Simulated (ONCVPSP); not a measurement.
## What one change does to a pseudopotential (Po (Z = 84), ONCV)

ONCVPSP 4.0.1 input, shortened (lines: element, Z, core and valence counts, functional; n l f; lmax; l rc ep ncon nbas qcut; lloc lpopt rc5 dvloc0; l nproj debl; icmod fcfact rcfact), PBEsol, fully relativistic:

```
  Po 84.00   13    2  -116133      upf
    1    0    2.00
    2    0    2.00
    2    1    6.00
    3    0    2.00
    3    1    6.00
    3    2   10.00
    4    0    2.00
    4    1    6.00
    4    2   10.00
    4    3   14.00
    5    0    2.00
    5    1    6.00
    5    2   10.00
    6    0    1.00
    6    1    5.00
    1
    0    1.65    0.00    3    6    3.40
    1    2.45    0.00    4    7    4.00
    4    5    1.60    0.00
    0    1    2.60
    1    2    2.70
    1    0.45    0.00
```

Open shells are filled in proportion to 2j + 1.

Change: all radii but the core radius scaled by about 1.25 (s 2.06, p 3.06 bohr); local potential polynomial inside 2.00 bohr (lpopt 5, dvloc0 0 Ha).

Cutoffs: the cutoffs (Ha) at which the residual kinetic energy of the hardest occupied pseudo-wave falls to 1 and 0.1 mHa per electron; they do not see the model core or the augmentation charge, which bear on the density cutoff. Errors are all-electron minus pseudo energies relative to the spin-unpolarised reference configuration.

**Question.** Predict the effect on cutoff, ghosts and configuration errors.

**Answer.** The potential gets softer (14 Ha and 28 Ha → 11 Ha and 24 Ha); both files keep a bound ghost (s); of the 4 tests that both files solve, the error grows in 2 and shrinks in 1 by more than 15 % and 0.3 meV (median size 23.1 → 26.9 meV). A larger radius leaves more room for a smooth pseudo-wave, so fewer plane waves are needed.

```csv
quantity,base,changed
"cutoff, loose",14 Ha,11 Ha
"cutoff, tight",28 Ha,24 Ha
loose cutoff by channel,"s 14 Ha, p 6.6 Ha","s 11 Ha, p 4.8 Ha"
bound ghosts,s,s
GHOST(+) flags under 300 eV,"p3/2 at 69.7 eV, p1/2 at 94.6 eV",p3/2 at 105.9 eV
"error for 6s2 6p4, meV [ΔE -11.20 eV]",-23,-15
"error for 6s2 6p3, meV [ΔE -1.78 eV]",-12,-11
"error for 6s2 6p2, meV [ΔE 15.48 eV]",-24,-39
"error for 6s2 6p1, meV [ΔE 41.28 eV]",-102,-152
"rms error of d²Exc/dni dnj with the model core, mHa",2.23,2.98
```

 A true bound ghost makes a file unfit for plane-wave use even where its test errors are small: the radial tests pick states by their node count and pass the ghost by.

Timing: of two timed runs behind this, the shorter took 8.4 s of wall time and the longer 8.6 s, on one thread (processor not recorded).
